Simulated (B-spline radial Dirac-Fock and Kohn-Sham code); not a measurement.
X-ray scattering factor of Os²⁺

System: Os²⁺, configuration [Xe] 4f14 5d6, inside a Watson sphere of charge -2 and radius 2.4 Å (a model of the Madelung potential; inside it an electron's potential energy is raised by 12.0 eV).

Calculated with an atomic code on a B-spline grid, using Dirac-Fock orbitals of the configuration average with a finite nucleus. f₀ is the Fourier transform of the spherical electron density, S the Waller-Hartree incoherent function, and s = sin θ/λ. The electron scattering factor follows from the Mott-Bethe formula f_e = 0.023934 Å⁻¹·(Z − f₀)/s².

```tsv
s (Å⁻¹)	f₀	S	f_e (Å)
0	74.000	0.000	–
0.05	73.237	0.833	26.450
0.1	71.113	2.933	11.697
0.15	68.031	5.527	8.477
0.2	64.449	8.106	6.912
0.25	60.733	10.545	5.847
0.3	57.114	12.882	5.022
0.35	53.711	15.152	4.355
0.4	50.564	17.353	3.805
0.45	47.674	19.464	3.348
0.5	45.021	21.461	2.966
0.6	40.318	25.054	2.372
0.7	36.248	28.129	1.942
0.8	32.669	30.811	1.620
0.9	29.510	33.231	1.374
1	26.741	35.466	1.179
1.1	24.347	37.556	1.022
1.2	22.311	39.520	0.892
1.4	19.187	43.133	0.694
1.6	17.034	46.380	0.551
1.8	15.482	49.253	0.447
2	14.239	51.734	0.370
2.5	11.543	56.403	0.247
3	9.141	59.587	0.178
3.5	7.288	61.954	0.134
4	6.058	63.817	0.105
5	4.785	66.560	0.068
6	4.038	68.445	0.048
```

f₀ starts at the number of electrons, 74, and has fallen to half at s ≈ 0.68 Å⁻¹. The sum of ⟨r²⟩ over the electrons is 42.21 bohr². For an ion f_e diverges as s goes to zero, because of the net charge.
